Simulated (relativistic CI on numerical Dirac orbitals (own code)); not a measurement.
**Slater and spin-orbit integrals, Db⁹⁸⁺**

Method of calculation: Dirac-Coulomb-Breit CI, separate exchange-only KLI orbitals for each configuration, model QED (radiative potential, 1s self-energy scaled to tabulated hydrogen-like ionisation energies), unscaled Slater integrals (own radial code, finite nucleus).

Slater integrals F^k, G^k are unscaled and averaged over j, outside the closed core 1s2; ζ comes from projecting the Hamiltonian with its Breit term on Σ l·s of the shell.

- 2s2 2p3: F^2(2p,2p) = 2.1066e+06, ζ(2p) = 4.2385e+07 cm⁻¹; <r>(2p) = 0.04262, <r^2>(2p) = 0.002274 (bohr units).
- 2s 2p4: F^2(2p,2p) = 2.1058e+06, G^1(2s,2p) = 2.4098e+06, ζ(2p) = 4.2375e+07 cm⁻¹; <r>(2s) = 0.04445, <r^2>(2s) = 0.002412, <r>(2p) = 0.04263, <r^2>(2p) = 0.002275 (bohr units).
- 2p5: ζ(2p) = 4.2366e+07 cm⁻¹; <r>(2p) = 0.04266, <r^2>(2p) = 0.002279 (bohr units).

Averages of the first 10 configurations, taken without configuration mixing, which lowers the lowest level and can move excited configurations by several eV; other configurations of the list can lie among them:

```json
{"Configuration": "2s2 2p3", "Parity": "odd", "States": "20", "Average energy above the lowest level (eV)": "7847.0"}
{"Configuration": "2s 2p4", "Parity": "even", "States": "30", "Average energy above the lowest level (eV)": "13746.3"}
{"Configuration": "2p5", "Parity": "odd", "States": "6", "Average energy above the lowest level (eV)": "19748.8"}
{"Configuration": "2s2 2p2 3s", "Parity": "even", "States": "30", "Average energy above the lowest level (eV)": "27620.8"}
{"Configuration": "2s2 2p2 3p", "Parity": "odd", "States": "90", "Average energy above the lowest level (eV)": "29352.2"}
{"Configuration": "2s2 2p2 3d", "Parity": "even", "States": "150", "Average energy above the lowest level (eV)": "30561.8"}
{"Configuration": "2p4 3s", "Parity": "even", "States": "30", "Average energy above the lowest level (eV)": "39446.5"}
{"Configuration": "2p4 3p", "Parity": "odd", "States": "90", "Average energy above the lowest level (eV)": "41152.6"}
{"Configuration": "2s 2p3 3s", "Parity": "odd", "States": "80", "Average energy above the lowest level (eV)": "33481.8"}
{"Configuration": "2p4 3d", "Parity": "even", "States": "150", "Average energy above the lowest level (eV)": "42365.1"}
```

The run behind this took 1 s on one thread (processor not recorded).
